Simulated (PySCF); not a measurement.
AgI, charge -1, doublet, geometry from GFN2-xTB (such geometries of metal compounds can be far from the true shape) (the multiplicity is a formal guess) (core potentials on Ag, I); HF/def2-SVP, TDA (PySCF).

A correct input:

Input for PySCF:
```python
from pyscf import gto, scf, tdscf

mol = gto.Mole()
mol.atom = '''
    Ag   -0.000000   -0.000000   -1.613296
    I     0.000000    0.000000    1.430659
'''
mol.basis = 'def2-svp'
mol.ecp = {'Ag': 'def2-svp', 'I': 'def2-svp'}
mol.charge = -1
mol.spin = 1
mol.verbose = 4
mol.build()

mf = scf.UHF(mol)
mf.kernel()
td = mf.TDA()
td.nstates = 5
td.kernel()
td.analyze(verbose=3)
```

It converges to -442.83684 Eh.

Edit:
```diff
 td.nstates = 5
+td.analyze()
 td.kernel()
```

Task: What happens when this is run?

Result: td.analyze() was called ahead of td.kernel(). The run stops with an error: `TypeError: unsupported operand type(s) for *: 'NoneType' and 'float'`.

Edit:
```diff
 td.nstates = 5
+td.max_cycle = 1
 td.kernel()
```

Task: What does the program do after this edit?

Result: td.max_cycle is too small. The run doesn't converge: `TD-SCF states [0, 1, 2, 3, 4] not converged.`.

Edit:
```diff
 mf.kernel()
-td = mf.TDA()
+td = mf.TDDFT_TDA()
 td.nstates = 5
```

Task: What does the program do after this edit?

Result: The class name is misspelt. The run stops with an error: `AttributeError: 'UHF' object has no attribute 'TDDFT_TDA'`.
